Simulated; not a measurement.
Results of a calculation; reference values are marked as such.
Species: As. Configuration: [Ar] 3d10 4s1 4p3 5p1 (not the ground configuration).

Code: a radial shooting solver on a logarithmic mesh with Libxc functionals. Model: scalar-relativistic Kohn-Sham, SCAN, spin-polarised, spherical densities, finite nucleus; open shells are filled with parallel spins first; meta-GGA in the generalised Kohn-Sham scheme; Fermi nuclear charge, rms radius 4.0968 fm.

Energy parts (hartree):
total: -2260.92403
kinetic: 2304.54233
electron-nucleus: -5441.69540
Hartree: 960.34637
exchange-correlation: -84.11733

Orbitals (lengths in bohr, moments of r in powers of bohr; <r^-3> diverges for s and p1/2; r(max) is where P^2 peaks):
orbital  occ.  eigenvalue (hartree)  <r^-3>   r(max)      <r>       <r^4>
1s up       1             -432.1361       -  0.02974  0.04551  0.00002004
1s down     1             -432.1249       -  0.02974  0.04551  0.00002004
2s up       1             -55.39310       -   0.1698   0.2025    0.004061
2s down     1             -55.39122       -   0.1699   0.2025    0.004060
2p up       3             -48.51976    1107   0.1364   0.1772    0.002978
2p down     3             -48.51242    1107   0.1364   0.1772    0.002978
3s up       1              -7.46424       -   0.5212   0.5970      0.2709
3s down     1              -7.45525       -   0.5217   0.5971      0.2686
3p up       3              -5.30978   153.2   0.5211   0.6167      0.3454
3p down     3              -5.29769   153.2   0.5216   0.6157      0.3373
3d up       5              -1.79195   16.81   0.4789   0.6806      0.8185
3d down     5              -1.76716   17.07   0.4785   0.6692      0.7134
4s up       1              -0.83866       -    1.600    1.857       24.24
4p up       3              -0.44099   11.05    1.864    2.228       54.66
5p up       1              -0.04959  0.5616    7.175    8.145        8159

The highest occupied level is 5p up at -1.350 eV. Summed over all electrons, <r^2> = 104.9 bohr^2, which gives a Langevin (diamagnetic) susceptibility term of -83 x 10^-6 cm^3/mol. The density falls to 0.001 e/bohr^3 at r = 4.07 bohr. The electron density at the nucleus is 3.595e+04 e/bohr^3 (large components only). The spin density at the nucleus is 25.42 e/bohr^3 (1s -0.07, 2s 0.44, 3s 0.73, 4s 24.31).

Run on one thread of a shared host, so times are rough (AMD EPYC 7R43 64-Core Processor): 0.26 s of CPU time, 0.26 s wall, 20 iterations on 2440 mesh points.

Empty levels of this run are not shown, since the potential may be unsettled where no density lies.
